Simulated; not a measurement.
Reactions of `BC1(C)C=N1`.

Gas-phase electronic energies from the program, PBE0-D4/def2-TZVP geometries. CCSD(T)/CBS is the MP2 limit (def2-TZVPP, def2-QZVPP) plus CCSD(T) − MP2 in def2-TZVPP, frozen cores. This one scheme is used for every species. DFT in def2-TZVPP. For Br outer-core shells are correlated without core-valence functions, which leaves a few kJ/mol of doubt a bond. Scalar relativity is left out up to krypton. One conformer a species, not always the lowest.

| reaction | CCSD(T)/CBS(def2) (eV) |
| --- | --- |
| `BC1(C)C=N1` → `BNC=C=C` | -1.69 |
| `BC1(C)C=N1` + `OB(O)O` → `COB(O)O` + `BC1C=N1` | 0.65 |
| `BC1(C)C=N1` + `N[SiH2]F` → `BN[SiH2]F` + `CC1C=N1` | -1.18 |
| `BC1(C)C=N1` + H₂S → `CC1(S)C=N1` + BH₃ | 0.66 |
| `BC1(C)C=N1` + H₂ → BH₃ + `CC1C=N1` | 0.05 |
| `BC1(C)C=N1` + `N=CBr` → `C/N=C\Br` + `BC1C=N1` | ? |
| `BC1(C)C=N1` + H₂ → `BC1C=N1` + CH₄ | ? |

Task: Fill in the missing values. (Estimate.)

Result: Computed: `BC1(C)C=N1` + `N=CBr` → `C/N=C\Br` + `BC1C=N1`: +0.10 eV; `BC1(C)C=N1` + H₂ → `BC1C=N1` + CH₄: -0.63 eV.

Largest T1 diagnostic: 0.014, for `BNC=C=C`.

Wall times of runs on species here (2 to 11 atoms): PBE0-D4/def2-TZVPP single point (15 runs), 0.05 to 3.7 s each; PBE0-D4/def2-TZVP vibrational analysis (12 runs), 0.15 s to 3.3 min each. They ran on 2 to 4 threads of various AMD EPYC and Arm Neoverse processors (where recorded). Some hosts were shared, and the program was a development build.
